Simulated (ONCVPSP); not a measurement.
## Cutoff test, Gd (Z = 64), ONCV

ONCVPSP 4.0.1 input, shortened (lines: element, Z, core and valence counts, functional; n l f; lmax; l rc ep ncon nbas qcut; lloc lpopt rc5 dvloc0; l nproj debl; icmod fcfact rcfact), LDA (Perdew-Wang 92), scalar-relativistic:

```
  Gd 64.00   10    4  -001012      upf
    1    0    2.00
    2    0    2.00
    2    1    6.00
    3    0    2.00
    3    1    6.00
    3    2   10.00
    4    0    2.00
    4    1    6.00
    4    2   10.00
    4    3    7.00
    5    0    2.00
    5    1    6.00
    5    2    1.00
    6    0    1.50
    2
    0    2.15    0.00    4    8    6.10
    1    1.50    0.00    5    9    5.30
    2    2.05    0.00    3    6    5.00
    4    5    1.45    3.00
    0    3    3.00
    1    2    1.90
    2    1    2.80
    1    0.45    0.00
```

For each optimised wave give the share of its norm inside rc, the residual kinetic energy above qcut (Ha) and the cutoffs (Ha) for errors of 10, 1, 0.1 and 0.01 mHa per electron.

| wave | norm inside rc | residual KE | 10 mHa | 1 mHa | 0.1 mHa | 0.01 mHa |
| --- | --- | --- | --- | --- | --- | --- |
| 5s | 0.951 | 6.8e-07 | 9.0 | 12.3 | 14.7 | 16.4 |
| 6s | 0.071 | 9.9e-07 | 6.8 | 11.2 | 14.2 | 16.4 |
| s projector 3 | 0.127 | 5.3e-05 | 11.4 | 15.2 | 17.9 | 26.2 |
| 5p | 0.501 | 8.2e-03 | 13.4 | 54.2 | 105.8 | 120.3 |
| p projector 2 | 0.133 | 6.3e-03 | 12.5 | 47.1 | 136.7 | 155.1 |
| 5d | 0.347 | 5.2e-06 | 6.2 | 8.4 | 10.5 | 12.1 |

The occupied waves need 54 Ha and 106 Ha for 1 and 0.1 mHa.

Cost: the ONCVPSP run behind this took 4.2 s (wall time) on one thread (processor not recorded).
